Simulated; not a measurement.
Exchange energies: the exact (Fock) value of the Kohn-Sham orbitals and density-functional approximations, in hartree. Species: Ru3+ [Kr] 4d5; Am [Rn] 5f7 7s2; Be [He] 2s2. Calculated with a radial shooting solver on a logarithmic mesh with Libxc functionals: non-relativistic Kohn-Sham, r2SCAN, spin-polarised, spherical densities, point nucleus; meta-GGA in the generalised Kohn-Sham scheme. Every spin shell is full or empty, so the densities are truly spherical. Functionals are evaluated on that one density, not self-consistently.

functional,Ru3+,Am,Be
exact,-128.402,-454.834,-2.66471
LDA,-121.73,-438.80,-2.3124
B88,-128.38,-455.08,-2.6580
PBE,-127.78,-453.31,-2.6360
PBEsol,-125.28,-447.19,-2.5194
revPBE,-127.99,-453.64,-2.6706
PW86,-128.18,-452.81,-2.6814
G96,-128.77,-456.96,-2.6580
APBE,-128.77,-455.79,-2.6782
TPSS,-128.06,-452.69,-2.6766
revTPSS,-127.21,-450.77,-2.6719
MS2,-127.68,-451.77,-2.6796
TASK,-125.43,-447.03,-2.6122

Cost: 3 timed runs behind this took 0.08 to 0.89 s of wall time each, on one thread (processor not recorded).
